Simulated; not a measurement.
Isolated molecules relaxed with PBE0-D4/def2-TZVP; ΔE leaves out vibrations. CBS: MP2 limit from def2 TZ/QZ plus the TZ coupled-cluster correction, frozen cores. This one scheme is used for every species. def2 core potentials past Kr. For Te outer-core shells are correlated without core-valence functions, which leaves a few kJ/mol of doubt a bond. Each species was taken in one conformer, which may not be the lowest.

`N=C(S)[TeH]` + `[CH3][AlH2]` → `[CH3][AlH][TeH]` + `N=CS`  (formal exchange of groups at a Te–C bond)

`N=C(S)[TeH]`:

```xyz
7

N     1.545   -0.528   -0.675
C     0.446   -0.150   -0.196
S     0.156    0.119    1.528
Te   -1.107    0.141   -1.615
H     2.286   -0.615    0.021
H    -1.014    0.763    1.420
H    -2.312    0.270   -0.482
```

`[CH3][AlH2]`:

Cartesian coordinates in Å:
```
C 0.495 0.097 0.739
Al -0.610 -0.114 -0.853
H 0.368 -0.724 1.450
H 1.554 0.104 0.453
H 0.306 1.040 1.259
H -1.023 -1.561 -1.368
H -1.089 1.157 -1.680
```

`[CH3][AlH][TeH]`:

Cartesian coordinates in Å:
```
C 0.058 0.962 -1.083
Al 0.355 -0.397 0.279
Te -1.568 -1.013 1.808
H 0.749 1.801 -0.943
H -0.959 1.359 -1.076
H 0.256 0.555 -2.080
H 1.735 -1.146 0.491
H -0.626 -2.121 2.603
```

`N=CS`:

```xyz
6

N    -0.058    0.092    1.074
C    -0.219   -0.305   -0.113
S     0.529    0.460   -1.494
H    -0.581   -0.491    1.724
H    -0.833   -1.159   -0.421
H     1.161    1.402   -0.771
```

```
          species  MP2/def2-TZVPP energy (Eh)
    `N=C(S)[TeH]`                  -759.61484
    `[CH3][AlH2]`                  -282.97488
`[CH3][AlH][TeH]`                  -550.48752
           `N=CS`                  -492.16329
```

**Question.** Work out ΔE.

**Answer.** ΔE = (-550.48752) + (-492.16329) − (-759.61484) − (-282.97488) = -0.06109 Eh = -38.3 kcal/mol. CCSD(T)/CBS gives -38.5 kcal/mol.

Largest T1 diagnostic among the species: 0.014.

In def2-TZVPP, CCSD(T) changes the Hartree–Fock value by +4.7 kcal/mol (the triples alone add +1.0 kcal/mol) and MP2 changes it by +5.0 kcal/mol. From PBE to PBE0 (25 % exact exchange), in def2-TZVPP and without D4, ΔE moves by −2.2 kcal/mol.

Wall-clock times of runs on species here (6 to 8 atoms): PBE0-D4/def2-TZVPP single point (4 runs), 1.2 to 3.3 s each; PBE0-D4/def2-TZVP relaxation (4 runs), 4.3 to 45 s each; CCSD(T)/def2-TZVPP single point (4 runs), 6 s to 1.9 min each; PBE0-D4/def2-TZVP vibrational analysis (3 runs), 36 s to 1.9 min each. They ran on 2 threads of AMD EPYC 7R13 or Arm Neoverse V2 (where recorded). Some hosts were shared, and the program was a development build.
